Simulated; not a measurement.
Reactions of `C[SiH](F)C(F)Cl`.

Gas-phase electronic energies from the program, PBE0-D4/def2-TZVP geometries. CCSD(T)/CBS is the MP2 limit (def2-TZVPP, def2-QZVPP) plus CCSD(T) − MP2 in def2-TZVPP, frozen cores. This one scheme is used for every species. DFT in def2-TZVPP. Triplets are unrestricted, without spin–orbit coupling. def2 core potentials past Kr. For Br, Cd outer-core shells are correlated without core-valence functions, which leaves a few kJ/mol of doubt a bond. Scalar relativity is left out up to krypton. Each species was taken in one conformer, which may not be the lowest.

```json
{"reaction": "`C[Si@H](F)[C@@H](F)Cl` + H₂ → `F[SiH2]C(F)Cl` + CH₄", "CCSD/CBS(def2) (eV)": "-0.14", "PBE0-D4 (eV)": "-0.10", "B2PLYP (eV)": "-0.18", "CCSD(T)/CBS(def2) (eV)": "-0.10"}
{"reaction": "`C[Si@H](F)[C@@H](F)Cl` + `OB[SiH3]` → `COB[SiH3]` + `F[SiH2]C(F)Cl`", "CCSD/CBS(def2) (eV)": "1.08", "PBE0-D4 (eV)": "1.10", "B2PLYP (eV)": "1.03", "CCSD(T)/CBS(def2) (eV)": "1.09"}
{"reaction": "`C[Si@H](F)[C@@H](F)Cl` + HBr → `FC(Cl)Br` + `C[SiH2]F`", "CCSD/CBS(def2) (eV)": "0.57", "PBE0-D4 (eV)": "0.54", "B2PLYP (eV)": "0.50", "CCSD(T)/CBS(def2) (eV)": "0.56"}
{"reaction": "`C[Si@H](F)[C@@H](F)Cl` + H₂ → `C[SiH](F)CF` + HCl", "CCSD/CBS(def2) (eV)": "-0.83", "PBE0-D4 (eV)": "-0.74", "B2PLYP (eV)": "-0.80", "CCSD(T)/CBS(def2) (eV)": "-0.76"}
{"reaction": "`C[Si@H](F)[C@@H](F)Cl` → `F[C@@H]([SiH3])[C@@H](F)Cl`", "CCSD/CBS(def2) (eV)": "2.79", "PBE0-D4 (eV)": "2.66", "B2PLYP (eV)": "2.75", "CCSD(T)/CBS(def2) (eV)": "2.77"}
{"reaction": "`C[Si@H](F)[C@@H](F)Cl` → `C[SiH](F)Cl` + `[CH]F`", "CCSD/CBS(def2) (eV)": "2.20", "PBE0-D4 (eV)": "2.54", "B2PLYP (eV)": "2.25", "CCSD(T)/CBS(def2) (eV)": "2.26"}
{"reaction": "`C[Si@H](F)[C@@H](F)Cl` + `C[CH2][Cd][CH3]` → `F[SiH2]C(F)Cl` + `[CH3][Cd][CH](C)C`", "CCSD/CBS(def2) (eV)": "0.68", "PBE0-D4 (eV)": "0.71", "B2PLYP (eV)": "0.68", "CCSD(T)/CBS(def2) (eV)": "0.67"}
{"reaction": "`C[Si@H](F)[C@@H](F)Cl` → `F[SiH2]C(F)Cl` + `[CH2]` (triplet)", "CCSD/CBS(def2) (eV)": "4.99", "PBE0-D4 (eV)": "5.11", "B2PLYP (eV)": "5.00", "CCSD(T)/CBS(def2) (eV)": "5.11"}
{"reaction": "`C[Si@H](F)[C@@H](F)Cl` → `FC(F)Cl` + `C[SiH]`", "CCSD/CBS(def2) (eV)": "4.25", "PBE0-D4 (eV)": "4.19", "B2PLYP (eV)": "4.14", "CCSD(T)/CBS(def2) (eV)": "4.27"}
{"reaction": "`C[Si@H](F)[C@@H](F)Cl` + ethanol → `CCO[SiH](C)F` + `FCCl`", "CCSD/CBS(def2) (eV)": "-1.39", "PBE0-D4 (eV)": "-1.29", "B2PLYP (eV)": "-1.40", "CCSD(T)/CBS(def2) (eV)": "-1.36"}
```

Largest T1 diagnostic: 0.018, for `[CH]F`.

Wall-clock times of runs on species here (2 to 15 atoms): PBE0-D4/def2-TZVPP single point (22 runs), 0.05 to 4.6 s each on 2 to 4 threads, plus one NVIDIA H100 GPU for 2 of the runs; CCSD(T)/def2-TZVPP single point (22 runs), 0.1 s to 7.8 min each on 2 to 4 threads, plus one NVIDIA H100 GPU for 3 of the runs; MP2/def2-QZVPP single point (14 runs), 4.4 to 34 s each on 2 to 4 threads, plus one NVIDIA H100 GPU for 2 of the runs; PBE0-D4/def2-TZVP vibrational analysis (18 runs), 0.15 s to 2.6 min each on 2 to 4 threads, plus one NVIDIA H100 GPU for one of the runs. They ran on various AMD EPYC, Arm Neoverse and Intel Xeon processors (where recorded). Some hosts and some GPUs were shared, so the times are rough. The program was a development build.
